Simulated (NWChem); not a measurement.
```
                    SMILES         formula       geometry optimised at
-  -----------------------  --------------  --------------------------
A                 [Se](S)F           HSeSF               PBE0/def2-SVP
B                  F[Si]Cl  SiClF, singlet         PBE-D3(BJ)/def2-SVP
C                CC#CB(N)F         C3H5BFN         PBE-D3(BJ)/def2-SVP
D  [F][Cr](=[O])(=[S])[Br]         CrSOBrF  B3LYP/6-31G* (spherical d)
```

Question: Rank by dipole moment, lowest first, as NWChem gives it at N12/6-31G*. Flexible species stand in one conformer each, which need not be the lowest.

Answer: D (0.82 D), B (1.25 D), A (1.99 D), C (2.46 D)
